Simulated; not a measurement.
Species: C$_{3}$H$_{3}$, charge 1, multiplicity 1. It need not be the lowest isomer of its formula. SMILES: [CH][C][CH2+]

Atoms: C1, C2, C3, H4, H5, H6. Bonds: C1-C2, C1-H4, C1-H5, C2-C3, C3-H6.

Optimised bond lengths (Å) and angles (degrees) at several levels: HF/def2-TZVP with the program; PBE/def2-TZVP with the program; r2SCAN/def2-TZVP with the program; B3LYP-D3(BJ)/def2-TZVP with the program; PBE0/def2-TZVP with the program; wB97X-V/def2-TZVP with the program; MP2/def2-TZVP with the program.

```
coordinate  HF/def2-TZVP  PBE/def2-TZVP  r2SCAN/def2-TZVP  B3LYP-D3(BJ)/def2-TZVP  PBE0/def2-TZVP  wB97X-V/def2-TZVP  MP2/def2-TZVP
----------  ------------  -------------  ----------------  ----------------------  --------------  -----------------  -------------
C1-C2              1.338          1.348             1.340                   1.341           1.340                ___          1.354
C1-H4              1.078          1.098             1.091                   1.089           1.091              1.091          1.089
C2-C3              1.207          1.235             1.227                   1.224           1.224                ___          1.227
C3-H6              1.065          1.083             1.075                   1.074           1.076                ___          1.076
C2-C1-H4           120.5          120.7             120.7                   120.7           120.6              120.5          120.5
H4-C1-H5           119.0          118.5             118.6                   118.6           118.8              119.0          119.0
```

Fill in the missing entries.


- C1-C2, wB97X-V/def2-TZVP: 1.343
- C2-C3, wB97X-V/def2-TZVP: 1.223
- C3-H6, wB97X-V/def2-TZVP: 1.077
